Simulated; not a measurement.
`CO[SiH](O)S` + `O[SiH2]O` → `CO[SiH](O)O[SiH2]O` + H₂S  (ligand exchange at the Si–S bond)

Program: an electronic-structure code. Geometries: PBE0-D4/def2-TZVP. ΔE: electronic, gas phase. CCSD(T)/CBS is the MP2 limit (def2-TZVPP, def2-QZVPP) plus CCSD(T) − MP2 in def2-TZVPP, frozen cores. This one scheme is used for every species. One conformer a species, not always the lowest.

| level | ΔE (eV) |
| --- | --- |
| MP2/def2-TZVPP | -0.77 |
| MP2/CBS(def2) | -0.74 |

(1) What does CCSD(T)/CBS give? (Best estimate.)

Largest T1 diagnostic among the species: 0.012.

## Answers

(1) The program gave: -0.78 eV. The listed levels differ from it by 0.01, 0.04 eV.

From PBE to PBE0 (25 % exact exchange), in def2-TZVPP and without D4, ΔE moves by −0.07 eV. The D4 term adds −0.06 eV with B3LYP and −0.04 eV with PBE0; it sums over pairs of atoms, weighted by their polarisabilities, and B3LYP, whose exchange is more repulsive, gets the larger term. In def2-TZVPP, CCSD(T) changes the Hartree–Fock value by +0.11 eV (the triples alone add +0.03 eV) and MP2 changes it by +0.16 eV.

B3LYP here is the variant with VWN-RPA as its local correlation; programs differ in this.

CCSD(T)/CBS has its own doubt, a few kJ/mol and more with outer-core shells, so smaller differences from it don't rank the levels.

Wall times of runs on species here: PBE0-D4/def2-TZVP relaxation (4 runs), 0.6 s to 2.1 min each. They ran on 2 to 4 threads of AMD EPYC 7R13 or Arm Neoverse V1 (where recorded), plus one NVIDIA H100 GPU for one of the runs. Some shared hosts and GPUs; development build.
